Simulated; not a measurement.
Calculated with an electronic-structure code (gas phase, PBE0-D4/def2-TZVP geometries, no zero-point term in ΔE). CBS: MP2 limit from def2 TZ/QZ plus the TZ coupled-cluster correction, frozen cores. This one scheme is used for every species. Functionals use def2-TZVPP. B3LYP here is the variant with VWN-RPA as its local correlation; programs differ in this. For Br outer-core shells are correlated without core-valence functions, which leaves a few kJ/mol of doubt a bond. Scalar relativity is left out up to krypton. Each species was taken in one conformer, which may not be the lowest.

Reaction (ligand exchange at a B–C bond): `CCB(Cl)Br` + H₂S → `SB(Cl)Br` + ethane

| species | B3LYP-D4 energy (Eh) |
| --- | --- |
| `CCB(Cl)Br` | -3138.63114 |
| H₂S | -399.42766 |
| `SB(Cl)Br` | -3458.21285 |
| `CC` | -79.87051 |

Question: Work out ΔE.

Answer: ΔE = (-3458.21285) + (-79.87051) − (-3138.63114) − (-399.42766) = -0.02456 Eh = -64.5 kJ/mol. CCSD(T)/CBS gives -60.4 kJ/mol.

Question: What do rigid-rotor, harmonic-oscillator terms from PBE0-D4/def2-TZVP frequencies (298.15 K, 1 bar) make of the CCSD(T)/CBS value? (An estimate is asked.)

Answer: the program gave: ΔZPE = +11.1 kJ/mol, ΔH = -52.0 kJ/mol, ΔS = -13 J/(mol·K), ΔG = -48.1 kJ/mol. Modes under 50 cm⁻¹ make the entropy rough.

Largest T1 diagnostic among the species: 0.011.

At CCSD(T), def2-SVP lies −7.1 kJ/mol from the extrapolated value and def2-TZVPP +0.6 kJ/mol. From BLYP to BHLYP (50 % exact exchange), in def2-TZVPP and without D4, ΔE moves by +7.1 kJ/mol.

Wall times of runs on species here (3 to 10 atoms): CCSD(T)/def2-SVP single point (4 runs), 0.15 to 9 s each; B3LYP-D4/def2-TZVPP single point (4 runs), 0.25 to 6.5 s each; PBE0-D4/def2-TZVP relaxation (4 runs), 0.6 to 33 s each; PBE0-D4/def2-TZVP vibrational analysis (4 runs), 2.9 s to 2.9 min each. They ran on 2 to 4 threads (processor not recorded). The program was a development build.
